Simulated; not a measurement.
Reactions of `N=C(O)[SiH2][SeH]`.

Isolated molecules relaxed with PBE0-D4/def2-TZVP; ΔE leaves out vibrations. CCSD(T)/CBS adds triple-zeta CCSD(T) − MP2 to the extrapolated MP2 energy (def2 sets, frozen cores). This one scheme is used for every species. DFT in def2-TZVPP. B3LYP here is the variant with VWN-RPA as its local correlation; programs differ in this. Elements past krypton have def2 core potentials. For Br, Ge, Se, Te outer-core shells are correlated without core-valence functions, which leaves a few kJ/mol of doubt a bond. Scalar relativity is left out up to krypton. One conformer a species, not always the lowest.

| reaction | r2SCAN-D4 (kJ/mol) | CCSD/CBS(def2) (kJ/mol) | PBE-D4 (kJ/mol) | B3LYP-D4 (kJ/mol) | CCSD(T)/CBS(def2) (kJ/mol) |
| --- | --- | --- | --- | --- | --- |
| `N=C(O)[SiH2][SeH]` + `C1C[SiH2]1` → `[SeH]C1C[SiH2]1` + `N=C(O)[SiH3]` | 93 | 89 | 89 | 88 | 88 |
| `N=C(O)[SiH2][SeH]` + H₂Te → `[SeH][SiH2][TeH]` + `N=CO` | -86 | -89 | -87 | -83 | -89 |
| `N=C(O)[SiH2][SeH]` + `C[O][GeH2][Cl]` → `C[O][GeH]([Cl])[SeH]` + `N=C(O)[SiH3]` | -30 | -26 | -31 | -32 | -28 |
| `N=C(O)[SiH2][SeH]` + `BN[SiH3]` → `[SiH3]NB[SeH]` + `N=C(O)[SiH3]` | -20 | -17 | -20 | -17 | -18 |
| `N=C(O)[SiH2][SeH]` + `[CH3][AlH][Br]` → `[CH3][AlH][SiH2][SeH]` + `N=C(O)Br` | 213 | 225 | 194 | 214 | 222 |
| `N=C(O)[SiH2][SeH]` + H₂Se → `[SeH][SiH2][SeH]` + `N=CO` | -92 | -93 | -90 | -87 | -92 |
| `N=C(O)[SiH2][SeH]` + `O[SiH2][GeH3]` → `O[SiH2][SiH2][SeH]` + `N=[C](O)[GeH3]` | 3 | 6 | -1 | 5 | 5 |
| `N=C(O)[SiH2][SeH]` + H₂S → `S[SiH2][SeH]` + `N=CO` | -86 | -84 | -83 | -81 | -83 |
| `N=C(O)[SiH2][SeH]` + H–F → `F[SiH2][SeH]` + `N=CO` | -164 | -162 | -148 | -160 | -157 |
| `N=C(O)[SiH2][SeH]` + H₂ → `[SiH3][SeH]` + `N=CO` | -41 | -49 | -38 | -42 | -42 |

Largest T1 diagnostic: 0.014, for `N=C(O)[SiH3]`.

Wall-clock times of runs on species here (2 to 11 atoms): PBE-D4/def2-TZVPP single point (25 runs), 0.1 to 5.5 s each on 2 to 4 threads; B3LYP-D4/def2-TZVPP single point (25 runs), 0.1 to 14 s each on 2 to 4 threads; PBE0-D4/def2-TZVP relaxation (25 runs), 0.15 s to 3.3 min each on 2 to 4 threads, plus one NVIDIA H100 GPU for one of the runs; PBE0-D4/def2-TZVP vibrational analysis (19 runs), 0.15 s to 3.3 min each on 2 to 4 threads. They ran on various AMD EPYC, Arm Neoverse and Intel Xeon processors (where recorded). Some hosts and some GPUs were shared, and the program was a development build.
